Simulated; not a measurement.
Calculated with an electronic-structure code (gas phase, PBE0-D4/def2-TZVP geometries, no zero-point term in ΔE). CCSD(T)/CBS is the MP2 limit (def2-TZVPP, def2-QZVPP) plus CCSD(T) − MP2 in def2-TZVPP, frozen cores. Functionals use def2-TZVPP. B3LYP here is the variant with VWN-RPA as its local correlation; programs differ in this. Scalar relativity is left out up to krypton. One conformer a species, not always the lowest.

Consider the cleavage of the Si–Zn bond: `FC[SiH2][ZnH]` + silanol → `FC[SiH2]O[SiH3]` + `[ZnH2]`.

| level | ΔE (kJ/mol) | difference from CCSD(T)/CBS |
| --- | --- | --- |
| PBE-D4 | -66.3 | 20.2 |
| PBE0-D4 | -74.1 | 12.4 |
| ωB97X-V | -89.1 | -2.6 |
| ωB97M-V | -89.4 | -2.9 |
| B2PLYP | -89.8 | -3.3 |
| PBE | -62.0 | 24.5 |
| r2SCAN | -84.0 | 2.5 |
| B3LYP | -84.0 | 2.5 |
| HF/def2-TZVPP | -110.1 | -23.6 |
| MP2/def2-TZVPP | -94.0 | -7.5 |
| CCSD(T)/def2-TZVPP | -89.7 | -3.2 |
| HF/def2-QZVPP | -112.5 | -26.0 |
| MP2/def2-QZVPP | -93.0 | -6.5 |
| SCS-MP2/def2-QZVPP | -97.2 | -10.7 |
| HF/CBS(def2) | -112.8 | -26.3 |
| MP2/CBS(def2) | -90.8 | -4.3 |
| CCSD(T)/CBS | -86.5 | 0 |

Largest T1 diagnostic among the species: 0.016.

From PBE to PBE0 (25 % exact exchange), in def2-TZVPP and without D4, ΔE moves by −8.2 kJ/mol. The D4 term adds −6.5 kJ/mol with B3LYP and −3.8 kJ/mol with PBE0; it sums over pairs of atoms, weighted by their polarisabilities, and B3LYP, whose exchange is more repulsive, gets the larger term. In def2-TZVPP, CCSD(T) changes the Hartree–Fock value by +20.3 kJ/mol (the triples alone add +2.8 kJ/mol) and MP2 changes it by +16.1 kJ/mol.

CCSD(T)/CBS has its own doubt, a few kJ/mol, so smaller differences from it don't rank the levels.

Wall times of runs on species here (3 to 12 atoms): PBE-D4/def2-TZVPP single point (4 runs), 0.85 to 2.8 s each; wB97X-V/def2-TZVPP single point (4 runs), 1.9 to 9 s each; PBE0-D4/def2-TZVP relaxation (4 runs), 3.4 to 66 s each; CCSD(T)/def2-TZVPP single point (2 runs), 5.5 s to 3.9 min each. They ran on 2 to 4 threads of Arm Neoverse V1 or Arm Neoverse V2 (where recorded). Some hosts were shared with other jobs. The program was a development build.
